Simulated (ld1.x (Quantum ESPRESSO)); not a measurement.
# PBE PAW dataset for Ta, fully relativistic all-electron reference.

Input for ld1.x (Quantum ESPRESSO) 7.5:

```
&input
   title='Ta', zed=73., rel=2, dft='PBE', iswitch=3,
   config='[Xe] 4f14 5d3 5f-2 6s1.5 6p0', rel_dist='average',
   nld=7, rlderiv=3.35, eminld=-8.0, emaxld=5.0, deld=0.04
 /
 &inputp
   pseudotype=3, lpaw=.true., tm=.true., lloc=-1, rcloc=1.50,
   nlcc=.true., new_core_ps=.true., rcore=1.50,
   which_augfun='BESSEL', rmatch_augfun=1.95,
   file_pseudopw='Ta.UPF', file_wfcaegen='ae.wfc', file_wfcncgen='nc.wfc', file_beta='beta', file_chi='chi', file_wfcusgen='us.wfc'
 /
7
5S  1  0   2.00   0.00  2.15  2.35  0.0
6S  2  0   1.50   0.00  2.15  2.35  0.0
5P  2  1   6.00   0.00  1.70  1.90  0.0
6P  3  1   0.00   0.00  1.70  1.90  0.0
5D  3  2   3.00   0.00  2.65  3.10  0.0
5D  3  2   0.00  -0.15  2.65  3.10  0.0
5F  4  3  -2.00  -0.15  2.45  2.75  0.0
 &test
   configts(1)='5s2 5p6 5d3 6s1.5 6p0'
 /
```

Command:

```bash
ld1.x < Ta.in > Ta.out
```

Output (shortened: banner, matrices, multipoles, cross overlaps and the repeated all-electron block are left out):

```
Program LD1 v.7.5

     !!!!!!!!!!!!!!!!!!! WARNING !!!!!!!!!!!!!!!!!!!!!!!
     Message from routine ld1_readin:
     US requires at least two energies per channel 5F
     !!!!!!!!!!!!!!!!!!!!!!!!!!!!!!!!!!!!!!!!!!!!!!!!!!!

     !!!!!!!!!!!!!!!!!!! WARNING !!!!!!!!!!!!!!!!!!!!!!!
     Message from routine ld1_readin:
     US requires at least two energies per channel 5F
     !!!!!!!!!!!!!!!!!!!!!!!!!!!!!!!!!!!!!!!!!!!!!!!!!!!
     --------------------------- All-electron run ----------------------------

     Ta
     dirac relativistic calculation

     atomic number is 73.00
     dft =PBE   lsd =0 sic =0 latt =0  beta=0.20 tr2=1.0E-14
     Exchange-correlation= PBE
                           (   1   4   3   4   0   0   0)
     mesh =1273 r(mesh) = 100.43799 a.u. xmin = -7.00 dx = 0.01250
     1 Ry =  13.60569312 eV, c = 137.03599908

     n l j   nl                  e(Ry)          e(Ha)          e(eV)
     Spin orbit split results
     1 0 0.5 1S 1( 2.00)     -4945.2067     -2472.6033    -67282.9642
     2 0 0.5 2S 1( 2.00)      -849.2655      -424.6327    -11554.8451
     2 1 0.5 2P 1( 2.00)      -811.5546      -405.7773    -11041.7623
     2 1 1.5 2P 1( 4.00)      -718.1877      -359.0939     -9771.4417
     3 0 0.5 3S 1( 2.00)      -194.7343       -97.3672     -2649.4955
     3 1 0.5 3P 1( 2.00)      -177.9963       -88.9981     -2421.7628
     3 1 1.5 3P 1( 4.00)      -157.8957       -78.9478     -2148.2802
     4 0 0.5 4S 1( 2.00)       -39.9030       -19.9515      -542.9077
     4 1 0.5 4P 1( 2.00)       -33.0058       -16.5029      -449.0670
     4 1 1.5 4P 1( 4.00)       -28.3780       -14.1890      -386.1029
     3 2 1.5 3D 1( 4.00)      -129.6775       -64.8387     -1764.3521
     3 2 2.5 3D 1( 6.00)      -125.3000       -62.6500     -1704.7935
     5 0 0.5 5S 1( 2.00)        -5.6059        -2.8030       -76.2727
     5 1 0.5 5P 1( 2.00)        -3.6113        -1.8057       -49.1344
     5 1 1.5 5P 1( 4.00)        -2.9687        -1.4844       -40.3917
     4 2 1.5 4D 1( 4.00)       -17.0565        -8.5283      -232.0656
     4 2 2.5 4D 1( 6.00)       -16.2065        -8.1032      -220.5004
     4 3 2.5 4F 1( 6.00)        -2.1443        -1.0721       -29.1745
     4 3 3.5 4F 1( 8.00)        -1.9986        -0.9993       -27.1928
     5 2 1.5 5D 1( 1.20)        -0.5350        -0.2675        -7.2797
     5 2 2.5 5D 1( 1.80)        -0.4902        -0.2451        -6.6690
     6 0 0.5 6S 1( 1.50)        -0.6204        -0.3102        -8.4415
     6 1 0.5 6P 1( 0.00)        -0.3173        -0.1587        -4.3172
     6 1 1.5 6P 1( 0.00)        -0.2748        -0.1374        -3.7390
     Averaged results
     1 0     1S 1( 2.00)     -4945.2067     -2472.6033    -67282.9642
     2 0     2S 1( 2.00)      -849.2655      -424.6327    -11554.8451
     2 1     2P 1( 6.00)      -749.3100      -374.6550    -10194.8819
     3 0     3S 1( 2.00)      -194.7343       -97.3672     -2649.4955
     3 1     3P 1( 6.00)      -164.5959       -82.2979     -2239.4411
     4 0     4S 1( 2.00)       -39.9030       -19.9515      -542.9077
     4 1     4P 1( 6.00)       -29.9206       -14.9603      -407.0909
     3 2     3D 1(10.00)      -127.0510       -63.5255     -1728.6169
     5 0     5S 1( 2.00)        -5.6059        -2.8030       -76.2727
     5 1     5P 1( 6.00)        -3.1829        -1.5915       -43.3059
     4 2     4D 1(10.00)       -16.5465        -8.2732      -225.1265
     4 3     4F 1(14.00)        -2.0611        -1.0305       -28.0421
     5 2     5D 1( 3.00)        -0.5081        -0.2541        -6.9133
     6 0     6S 1( 1.50)        -0.6204        -0.3102        -8.4415
     6 1     6P 1( 0.00)        -0.2890        -0.1445        -3.9317

     final scf error:  4.5E-15 reached in  24 iterations

     Etot =  -31251.548424 Ry,  -15625.774212 Ha, -425198.977471 eV

     Ekin =   35090.553773 Ry,   17545.276886 Ha,  477431.306147 eV
     Encl =  -77935.904163 Ry,  -38967.952081 Ha,-1060371.995302 eV
     Eh   =   12228.313911 Ry,    6114.156955 Ha,  166374.686480 eV
     Exc  =    -634.511944 Ry,    -317.255972 Ha,   -8632.974795 eV

     normalization and overlap integrals

     s(1S/1S) =  1.000000  <r> =   0.0187  <r2> =    0.0005  r(max) =   0.0116
     s(2S/2S) =  1.000000  <r> =   0.0783  <r2> =    0.0073  r(max) =   0.0670
     s(2P/2P) =  1.000000  <r> =   0.0649  <r2> =    0.0052  r(max) =   0.0503
     s(2P/2P) =  1.000000  <r> =   0.0727  <r2> =    0.0064  r(max) =   0.0570
     s(3S/3S) =  1.000000  <r> =   0.2043  <r2> =    0.0478  r(max) =   0.1891
     s(3P/3P) =  1.000000  <r> =   0.1942  <r2> =    0.0440  r(max) =   0.1776
     s(3P/3P) =  1.000000  <r> =   0.2088  <r2> =    0.0506  r(max) =   0.1915
     s(4S/4S) =  1.000000  <r> =   0.4586  <r2> =    0.2377  r(max) =   0.4315
     s(4P/4P) =  1.000000  <r> =   0.4645  <r2> =    0.2458  r(max) =   0.4315
     s(4P/4P) =  1.000000  <r> =   0.4975  <r2> =    0.2818  r(max) =   0.4593
     s(3D/3D) =  1.000000  <r> =   0.1829  <r2> =    0.0393  r(max) =   0.1491
     s(3D/3D) =  1.000000  <r> =   0.1874  <r2> =    0.0411  r(max) =   0.1529
     s(5S/5S) =  1.000000  <r> =   1.1012  <r2> =    1.3643  r(max) =   0.9847
     s(5P/5P) =  1.000000  <r> =   1.2206  <r2> =    1.6916  r(max) =   1.0613
     s(5P/5P) =  1.000000  <r> =   1.3276  <r2> =    2.0037  r(max) =   1.1584
     s(4D/4D) =  1.000000  <r> =   0.5165  <r2> =    0.3096  r(max) =   0.4536
     s(4D/4D) =  1.000000  <r> =   0.5279  <r2> =    0.3233  r(max) =   0.4651
     s(4F/4F) =  1.000000  <r> =   0.6340  <r2> =    0.5115  r(max) =   0.4369
     s(4F/4F) =  1.000000  <r> =   0.6449  <r2> =    0.5307  r(max) =   0.4424
     s(5D/5D) =  1.000000  <r> =   2.1225  <r2> =    5.4709  r(max) =   1.5443
     s(5D/5D) =  1.000000  <r> =   2.2140  <r2> =    5.9688  r(max) =   1.6033
     s(6S/6S) =  1.000000  <r> =   3.1788  <r2> =   11.4570  r(max) =   2.7102
     s(6P/6P) =  1.000000  <r> =   4.1269  <r2> =   19.5165  r(max) =   3.4368
     s(6P/6P) =  1.000000  <r> =   4.4965  <r2> =   23.1302  r(max) =   3.7511

     ------------------------ End of All-electron run ------------------------

     --------------------- Generating PAW atomic setup --------------------

      Generating local potential from pseudized AE potential:
      Matching radius rcloc =   1.5000

      Local pseudo, rcloc= 1.506 Estimated cut-off energy=    10.94 Ry

      Computing core charge for nlcc:

       r > 1.51 : true rho core
      Core charge pseudized with two Bessel functions
      Integrated core pseudo-charge :   5.06

     Fully relativistic calculation: |psi|^2

     Wfc 5S LC norm =  0.99960236 SC norm =  0.00039764 missing  0.00000000
     Speed at rcutus      0.276 a.u.,  v/c =  0.002013,  (v/c)^2 = -0.00000405

     Wfc 6S LC norm =  0.99995212 SC norm =  0.00004629 missing  0.00000159
     Speed at rcutus      0.615 a.u.,  v/c =  0.004485,  (v/c)^2 =  0.00002012

     Wfc 5P LC norm =  0.99967749 SC norm =  0.00032251 missing  0.00000000
     Speed at rcutus      0.464 a.u.,  v/c =  0.003388,  (v/c)^2 = -0.00001148

     Wfc 5P LC norm =  0.99972501 SC norm =  0.00027497 missing  0.00000002
     Speed at rcutus      0.311 a.u.,  v/c =  0.002268,  (v/c)^2 = -0.00000514

     Wfc 6P LC norm =  0.99997269 SC norm =  0.00002715 missing  0.00000015
     Speed at rcutus      0.333 a.u.,  v/c =  0.002433,  (v/c)^2 =  0.00000592

     Wfc 6P LC norm =  0.99997684 SC norm =  0.00002019 missing  0.00000297
     Speed at rcutus      0.198 a.u.,  v/c =  0.001445,  (v/c)^2 =  0.00000209

     Wfc 5D LC norm =  0.99988849 SC norm =  0.00011148 missing  0.00000003
     Speed at rcutus      0.269 a.u.,  v/c =  0.001960,  (v/c)^2 =  0.00000384

     Wfc 5D LC norm =  0.99989728 SC norm =  0.00010133 missing  0.00000139
     Speed at rcutus      0.295 a.u.,  v/c =  0.002154,  (v/c)^2 =  0.00000464
      Wfc-us  5S rcutus= 2.362  Estimated cut-off energy=    10.61 Ry
      Wfc-us  6S rcutus= 2.362  Estimated cut-off energy=    21.61 Ry
      Wfc-us  5P rcutus= 1.886  Estimated cut-off energy=    23.96 Ry
      Wfc-us  5P rcutus= 1.886  Estimated cut-off energy=    23.55 Ry
      Wfc-us  6P rcutus= 1.886  Estimated cut-off energy=    44.07 Ry
      Wfc-us  6P rcutus= 1.886  Estimated cut-off energy=    41.73 Ry
      Wfc-us  5D rcutus= 3.110  Estimated cut-off energy=    12.19 Ry
      Wfc-us  5D rcutus= 3.110  Estimated cut-off energy=    12.14 Ry
      Wfc-us  5D rcutus= 3.110  Estimated cut-off energy=    18.66 Ry
      Wfc-us  5D rcutus= 3.110  Estimated cut-off energy=    17.00 Ry
      Wfc-us  5F rcutus= 2.744  Estimated cut-off energy=    18.62 Ry
      Wfc-us  5F rcutus= 2.744  Estimated cut-off energy=    18.61 Ry

     Required augmentation: BESSEL   radius:    1.950000
     Suggested rho cutoff for augmentation:  40.32 Ry

     Estimated PAW energy = -730.771964 Ryd

     ------------------- End of pseudopotential generation -------------------

     Computing logarithmic derivative in   3.33113
     Computing logarithmic derivative in   3.33113
     Computing the partial wave expansion
     R is outside the sphere for l=    0 j= 0.50
     R is outside the sphere for l=    0 j= 0.50
     R is outside the sphere for l=    1 j= 0.50
     R is outside the sphere for l=    1 j= 0.50
     R is outside the sphere for l=    1 j= 1.50
     R is outside the sphere for l=    1 j= 1.50
     R is outside the sphere for l=    2 j= 1.50
     R is outside the sphere for l=    2 j= 1.50
     R is outside the sphere for l=    2 j= 2.50
     R is outside the sphere for l=    2 j= 2.50
     R is outside the sphere for l=    3 j= 2.50
     R is outside the sphere for l=    3 j= 3.50

     ---------------------- Testing the pseudopotential ----------------------

     Ta
     dirac relativistic calculation

     atomic number is 73.00   valence charge is 13.00
     dft = SLA  PW   PBX  PBC   lsd =0 sic =0 latt =0  beta=0.20 tr2=1.0E-14
     mesh =1273 r(mesh) = 100.43799 xmin = -7.00 dx = 0.01250

     n l  j  nl             e AE (Ry)       e PS (Ry)    De AE-PS (Ry)
     1 0 0.5 5S   1( 2.00)       -5.60594       -5.60594       -0.00000
     2 1 0.5 5P   1( 2.00)       -3.61131       -3.61131       -0.00000
     2 1 1.5 5P   1( 4.00)       -2.96873       -2.96873        0.00000
     3 2 1.5 5D   1( 1.20)       -0.53505       -0.53505        0.00000
     3 2 2.5 5D   1( 1.80)       -0.49016       -0.49016        0.00000
     2 0 0.5 6S   1( 1.50)       -0.62044       -0.62044        0.00000
     3 1 0.5 6P   1( 0.00)       -0.31731       -0.31730       -0.00001
     3 1 1.5 6P   1( 0.00)       -0.27481       -0.27481       -0.00000

     eps = 9.7E-16  iter =  3

     Etot =  -31251.548424 Ry,  -15625.774212 Ha, -425198.977471 eV
     Etotps =  -730.771965 Ry,    -365.385982 Ha,   -9942.659098 eV

     Ekin =     234.041462 Ry,     117.020731 Ha,    3184.296306 eV
     Encl =    -417.262353 Ry,    -208.631177 Ha,   -5677.143528 eV
     Ehrt =      86.960874 Ry,      43.480437 Ha,    1183.162971 eV
     Ecxc =    -634.511948 Ry,    -317.255974 Ha,   -8632.974848 eV
     (Ecc =      -6.888564 Ry,      -3.444282 Ha,     -93.723692 eV)

     ---------------------- End of pseudopotential test ----------------------
```

Generation and configuration tests took about 4 s on one core of a shared server CPU.

Transferability test of the new file with ld1.x, input:

```
&input
   title='Ta', zed=73., rel=2, dft='PBE', iswitch=2,
   config='[Xe] 4f14 5d3 5f-2 6s1.5 6p0', rel_dist='average'
 /
 &test
   file_pseudo='Ta.UPF', nconf=8,
   configts(1)='5s2 5p6 5d3 6s1.5 6p0',
   configts(2)='5s2 5p6 5d3 6s2 6p0',
   configts(3)='5s2 5p6 5d3 6s1 6p0',
   configts(4)='5s2 5p6 5d3 6s0 6p0',
   configts(5)='5s2 5p6 5d3 6s0 6p2',
   configts(6)='5s2 5p6 5d3 6s1 6p1',
   configts(7)='5s2 5p6 5d3.5 6s1.5 6p0',
   configts(8)='5s2 5p6 5d4 6s0 6p0'
 /
```

```bash
ld1.x < Ta.test.in > Ta.test.out
```

Pseudopotential blocks of its output, shortened (energy terms left out; the distinct warnings before each block abridged to one line each):

```
     ---------------------- Testing the pseudopotential ----------------------

     n l  j  nl             e AE (Ry)       e PS (Ry)    De AE-PS (Ry)
     1 0 0.5 5S   1( 2.00)       -5.60594       -5.60594       -0.00000
     2 1 0.5 5P   1( 2.00)       -3.61131       -3.61131       -0.00000
     2 1 1.5 5P   1( 4.00)       -2.96873       -2.96873        0.00000
     3 2 1.5 5D   1( 1.20)       -0.53505       -0.53505        0.00000
     3 2 2.5 5D   1( 1.80)       -0.49016       -0.49016        0.00000
     2 0 0.5 6S   1( 1.50)       -0.62044       -0.62044        0.00000
     3 1 0.5 6P   1( 0.00)       -0.31731       -0.31730       -0.00001
     3 1 1.5 6P   1( 0.00)       -0.27481       -0.27481       -0.00000

     eps = 9.6E-16  iter =  3

     Etot =  -31251.548424 Ry,  -15625.774212 Ha, -425198.977471 eV
     Etotps =  -730.771965 Ry,    -365.385982 Ha,   -9942.659098 eV

     ---------------------- End of pseudopotential test ----------------------

          ---------------------- Testing the pseudopotential ----------------------

     n l  j  nl             e AE (Ry)       e PS (Ry)    De AE-PS (Ry)
     1 0 0.5 5S   1( 2.00)       -5.35320       -5.35270       -0.00049
     2 1 0.5 5P   1( 2.00)       -3.35793       -3.35733       -0.00059
     2 1 1.5 5P   1( 4.00)       -2.71489       -2.71433       -0.00055
     3 2 1.5 5D   1( 1.20)       -0.29042       -0.28986       -0.00056
     3 2 2.5 5D   1( 1.80)       -0.24748       -0.24697       -0.00052
     2 0 0.5 6S   1( 2.00)       -0.40025       -0.40044        0.00018
     3 1 0.5 6P   1( 0.00)       -0.12604       -0.12595       -0.00009
     3 1 1.5 6P   1( 0.00)       -0.09407       -0.09398       -0.00008

     eps = 6.0E-15  iter = 14

     Etot =  -31251.802981 Ry,  -15625.901490 Ha, -425202.440895 eV
     Etotps =  -731.026561 Ry,    -365.513280 Ha,   -9946.123048 eV
     dEtot_ae =      -0.254557 Ry
     dEtot_ps =      -0.254596 Ry,   Delta E=       0.000039 Ry

     ---------------------- End of pseudopotential test ----------------------

          ---------------------- Testing the pseudopotential ----------------------

     n l  j  nl             e AE (Ry)       e PS (Ry)    De AE-PS (Ry)
     1 0 0.5 5S   1( 2.00)       -5.88213       -5.88284        0.00071
     2 1 0.5 5P   1( 2.00)       -3.88786       -3.88854        0.00068
     2 1 1.5 5P   1( 4.00)       -3.24540       -3.24597        0.00057
     3 2 1.5 5D   1( 1.20)       -0.79908       -0.79963        0.00054
     3 2 2.5 5D   1( 1.80)       -0.75212       -0.75263        0.00051
     2 0 0.5 6S   1( 1.00)       -0.85395       -0.85381       -0.00014
     3 1 0.5 6P   1( 0.00)       -0.52405       -0.52408        0.00002
     3 1 1.5 6P   1( 0.00)       -0.47184       -0.47188        0.00004

     eps = 3.2E-15  iter = 13

     Etot =  -31251.180338 Ry,  -15625.590169 Ha, -425193.969410 eV
     Etotps =  -730.403912 Ry,    -365.201956 Ha,   -9937.651488 eV
     dEtot_ae =       0.368086 Ry
     dEtot_ps =       0.368053 Ry,   Delta E=       0.000033 Ry

     ---------------------- End of pseudopotential test ----------------------

          ---------------------- Testing the pseudopotential ----------------------

     n l  j  nl             e AE (Ry)       e PS (Ry)    De AE-PS (Ry)
     1 0 0.5 5S   1( 2.00)       -6.49513       -6.49866        0.00353
     2 1 0.5 5P   1( 2.00)       -4.50036       -4.50287        0.00251
     2 1 1.5 5P   1( 4.00)       -3.85686       -3.85859        0.00173
     3 2 1.5 5D   1( 1.20)       -1.37633       -1.37764        0.00131
     3 2 2.5 5D   1( 1.80)       -1.32487       -1.32618        0.00131
     2 0 0.5 6S   1( 0.00)       -1.35432       -1.35626        0.00194
     3 1 0.5 6P   1( 0.00)       -0.97336       -0.97339        0.00004
     3 1 1.5 6P   1( 0.00)       -0.90188       -0.90197        0.00009

     eps = 6.0E-15  iter = 16

     Etot =  -31250.079822 Ry,  -15625.039911 Ha, -425178.996123 eV
     Etotps =  -729.303065 Ry,    -364.651533 Ha,   -9922.673701 eV
     dEtot_ae =       1.468602 Ry
     dEtot_ps =       1.468900 Ry,   Delta E=      -0.000298 Ry

     ---------------------- End of pseudopotential test ----------------------

          ---------------------- Testing the pseudopotential ----------------------

     n l  j  nl             e AE (Ry)       e PS (Ry)    De AE-PS (Ry)
     1 0 0.5 5S   1( 2.00)       -5.56564       -5.56733        0.00169
     2 1 0.5 5P   1( 2.00)       -3.57027       -3.57128        0.00101
     2 1 1.5 5P   1( 4.00)       -2.92653       -2.92703        0.00050
     3 2 1.5 5D   1( 1.20)       -0.47092       -0.47183        0.00090
     3 2 2.5 5D   1( 1.80)       -0.42387       -0.42478        0.00091
     2 0 0.5 6S   1( 0.00)       -0.52904       -0.53090        0.00186
     3 1 0.5 6P   1( 0.67)       -0.22705       -0.22697       -0.00007
     3 1 1.5 6P   1( 1.33)       -0.18628       -0.18623       -0.00005

     eps = 1.8E-15  iter = 21

     Etot =  -31251.176568 Ry,  -15625.588284 Ha, -425193.918110 eV
     Etotps =  -730.399642 Ry,    -365.199821 Ha,   -9937.593390 eV
     dEtot_ae =       0.371856 Ry
     dEtot_ps =       0.372323 Ry,   Delta E=      -0.000467 Ry

     ---------------------- End of pseudopotential test ----------------------

          ---------------------- Testing the pseudopotential ----------------------

     n l  j  nl             e AE (Ry)       e PS (Ry)    De AE-PS (Ry)
     1 0 0.5 5S   1( 2.00)       -5.46381       -5.46474        0.00093
     2 1 0.5 5P   1( 2.00)       -3.46865       -3.46957        0.00092
     2 1 1.5 5P   1( 4.00)       -2.82541       -2.82619        0.00078
     3 2 1.5 5D   1( 1.20)       -0.38584       -0.38660        0.00076
     3 2 2.5 5D   1( 1.80)       -0.34078       -0.34149        0.00071
     2 0 0.5 6S   1( 1.00)       -0.47018       -0.47005       -0.00013
     3 1 0.5 6P   1( 0.33)       -0.18077       -0.18075       -0.00002
     3 1 1.5 6P   1( 0.67)       -0.14417       -0.14416       -0.00000

     eps = 3.9E-15  iter = 17

     Etot =  -31251.498281 Ry,  -15625.749141 Ha, -425198.295247 eV
     Etotps =  -730.721879 Ry,    -365.360940 Ha,   -9941.977649 eV
     dEtot_ae =       0.050142 Ry
     dEtot_ps =       0.050086 Ry,   Delta E=       0.000057 Ry

     ---------------------- End of pseudopotential test ----------------------

          Warning: n=1, l=0 expected 0 nodes, found 1
     ---------------------- Testing the pseudopotential ----------------------

     n l  j  nl             e AE (Ry)       e PS (Ry)    De AE-PS (Ry)
     1 0 0.5 5S   1( 2.00)       -5.28758       -5.28627       -0.00130
     2 1 0.5 5P   1( 2.00)       -3.29531       -3.29472       -0.00060
     2 1 1.5 5P   1( 4.00)       -2.65516       -2.65486       -0.00030
     3 2 1.5 5D   1( 1.40)       -0.25185       -0.25229        0.00045
     3 2 2.5 5D   1( 2.10)       -0.21107       -0.21151        0.00044
     2 0 0.5 6S   1( 1.50)       -0.38142       -0.38112       -0.00030
     3 1 0.5 6P   1( 0.00)       -0.11696       -0.11713        0.00017
     3 1 1.5 6P   1( 0.00)       -0.08752       -0.08768        0.00016

     eps = 7.3E-15  iter = 22

     Etot =  -31251.730460 Ry,  -15625.865230 Ha, -425201.454202 eV
     Etotps =  -730.954122 Ry,    -365.477061 Ha,   -9945.137472 eV
     dEtot_ae =      -0.182036 Ry
     dEtot_ps =      -0.182157 Ry,   Delta E=       0.000121 Ry

     ---------------------- End of pseudopotential test ----------------------
```

The test run then stopped with an error in new_paw_hamiltonian: “negative rho”.
